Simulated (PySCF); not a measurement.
Diatomic cations of Al with the halogens

CCSD(T) with double-zeta basis sets in PySCF, for the lowest determinant that a PBE0 search found; no spin–orbit coupling. De refers to high-spin ground-configuration atoms (the charge goes to the atom of lower measured ionisation energy or higher electron affinity, which is not always the lowest computed limit).

| M | basis | reference, frozen orbitals | charged atom | state (unpaired electrons) | Re (Å) | ωe (cm⁻¹) | De (eV) |
| --- | --- | --- | --- | --- | --- | --- | --- |
| F | pcseg-1 | UHF, 6 | Al+ | doublet (σ ↑) | 1.636 | 914 | 2.68 |
| Cl | def2-SVP | UHF, 10 | Al+ | doublet (σ ↑) | 2.036 | 612 | 1.64 |
| Br | pcseg-1 | UHF, 14 | Al+ | doublet (σ ↑) | 2.205 | 457 | 1.14 |
| I | def2-SVP | UHF, 9 | Al+ | doublet (σ ↑) | 2.411 | 378 | 0.85 |
| At | cc-pV(D+d)Z/cc-pVDZ-PP | UHF, 9 | Al+ | doublet (σ ↑) | 2.534 | 322 | n/a |

The shortest bond is that of AlF⁺ (1.636 Å), the longest that of AlAt⁺ (2.534 Å).

The rows differ in basis set, which adds steps of its own.

Down a group the atoms grow and get heavier, so bonds lengthen and wavenumbers fall; this series shows no clear exception.

Correlated steps freeze the inner cores (6 to 14 orbitals); shallow outer-core shells are correlated. Correlated levels converge slowly with the basis: in double zeta they bind strong bonds too weakly, by up to about 1 eV, and carry superposition errors of some tenths. Spin–orbit coupling is left out, which matters for elements this heavy, above all for dissociation energies. For an ion De counts to the pair picked by the measured ionisation energies or electron affinities, which need not be the lowest pair at this level. States were picked by a PBE0 search and need not be the measured ground states.
